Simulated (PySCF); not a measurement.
# Magnetisability: SMILES O[Si@@H]1OC[C@@H]1Cl, C2H5ClO2Si

Molfile (atoms numbered from 1):
```
C2H5ClO2Si
     RDKit          3D

 11 11  0  0  0  0  0  0  0  0999 V2000
    1.9808    1.1034    0.1120 O   0  0  0  0  0  0  0  0  0  0  0  0
    0.4598    0.7086    0.5908 Si  0  0  2  0  0  4  0  0  0  0  0  0
   -0.5303   -0.0905   -0.5167 O   0  0  0  0  0  0  0  0  0  0  0  0
   -1.4933    0.9679   -0.6050 C   0  0  0  0  0  0  0  0  0  0  0  0
   -0.8566    2.0495    0.2879 C   0  0  2  0  0  0  0  0  0  0  0  0
   -0.1830    3.4371   -0.6307 Cl  0  0  0  0  0  0  0  0  0  0  0  0
    2.0197    1.7649   -0.5904 H   0  0  0  0  0  0  0  0  0  0  0  0
    0.6132    0.0095    1.8855 H   0  0  0  0  0  0  0  0  0  0  0  0
   -1.6272    1.2967   -1.6482 H   0  0  0  0  0  0  0  0  0  0  0  0
   -2.4695    0.6356   -0.2109 H   0  0  0  0  0  0  0  0  0  0  0  0
   -1.4971    2.4526    1.0817 H   0  0  0  0  0  0  0  0  0  0  0  0
  1  2  1  0
  2  3  1  0
  3  4  1  0
  4  5  1  0
  5  6  1  0
  5  2  1  0
  1  7  1  0
  2  8  1  1
  4  9  1  0
  4 10  1  0
  5 11  1  1
M  END
```

Level of theory: GIAO OPBE/6-311G** magnetisability, rotational g tensor and spin-rotation constants, non-relativistic, gas phase in PySCF. Geometry: PBE0-D3(BJ)/def2-SVP.

(1) What are the magnetisability and the molar susceptibility?

(2) Split it along the inertial axes a, b, c into diamagnetic and paramagnetic parts about the centre of mass, with the quadrupole moment.

(3) And the rotational g tensor?

## Answers

(1) Isotropic -1077 × 10⁻³⁰ J/T², or -64.9 × 10⁻⁶ cm³/mol; principal values -1150, -1086, -996 × 10⁻³⁰ J/T², anisotropy 134 × 10⁻³⁰ J/T² (root of half the summed squared differences of the principal values). The susceptibility is in cgs units.

(2) 
| axis | χ (10⁻⁶ cm³/mol) | diamagnetic (10⁻⁶ cm³/mol) | paramagnetic (10⁻⁶ cm³/mol) | summed x² of all electrons (Å²) | quadrupole Θ (D Å) |
| --- | --- | --- | --- | --- | --- |
| a | -68.4 | -449.9 | 381.5 | 120.3 | -6.93 |
| b | -63.5 | -619.7 | 556.3 | 80.2 | +2.09 |
| c | -62.8 | -850.8 | 788.0 | 25.8 | +4.84 |

Anisotropies 2χaa − χbb − χcc = -10.6 and 2χbb − χaa − χcc = +4.3 × 10⁻⁶ cm³/mol. Θ is traceless in Buckingham's convention.

(3) 
```tsv
axis	rotational constant (GHz)	g	nuclear part	electronic part
a	3.3516	-0.0243	0.5764	-0.6006
b	2.0987	-0.0253	0.5232	-0.5485
c	1.4807	-0.0195	0.5287	-0.5481
```
Asymmetric top; isotopes 12C, 35Cl, 1H, 16O, 28Si; no vibrational averaging.

Run time: a run of the PySCF calculation behind this (11 atoms in its input) took 16 s of wall time on one thread of Intel Xeon 6975P-C, with a peak memory of 0.57 GiB. The host was shared with other jobs.
